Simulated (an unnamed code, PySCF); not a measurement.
Reaction 2 R1 → P1, each structure at its B3LYP-D3(BJ)/def2-TZVP stationary point, reached from a drawn start (curvature not checked).
P1, H6N2 (SMILES N.N) (charge 0, multiplicity 1):
```xyz
8

N     -0.137     0.069    -1.460
H     -0.386    -0.723    -2.042
H     -0.545     0.897    -1.881
H      0.871     0.173    -1.498
H     -0.039    -0.057     0.772
N      0.323    -0.049     1.724
H      0.117    -0.952     2.137
H     -0.204     0.641     2.247
```
R1, NH3 (SMILES N) (charge 0, multiplicity 1):
```tsv
atom	x (Å)	y (Å)	z (Å)
N	0.0000	0.0000	0.2791
H	0.0000	0.9428	-0.0931
H	0.8165	-0.4714	-0.0931
H	-0.8165	-0.4714	-0.0931
```

P less R. No zero-point or thermal terms. One arrangement of each flexible species, with no search for the lowest. No counterpoise correction.

Frozen-core correlation throughout. CBS(a, b) extrapolates the correlation energy as X⁻³ and adds the Hartree–Fock energy of set b.

Codes used: unnamed code; PySCF for the D3/D4 terms. No computed number here is a measurement.

| level | reaction energy (kcal/mol) |
|---|---|
| HF/aug-cc-pVTZ | -1.36 |
| PBE/def2-TZVPPD | -3.20 |
| revPBE/def2-TZVPPD | -1.89 |
| r2SCAN/def2-TZVPPD | -3.03 |
| PBE0-D3(BJ)/def2-TZVPPD | -3.51 |
| CAM-B3LYP-D3(BJ)/def2-TZVPPD | -3.42 |
| wB97X-V/def2-TZVPPD | -3.13 |
| SCS-MP2/aug-cc-pVQZ | -2.76 |
| CCSD(T)/CBS(aug-cc-pVTZ, aug-cc-pVQZ) | ___ |

### Question
Some entries are withheld; supply them.

### Answer

- CCSD(T)/CBS(aug-cc-pVTZ, aug-cc-pVQZ), reaction energy (kcal/mol): -3.11
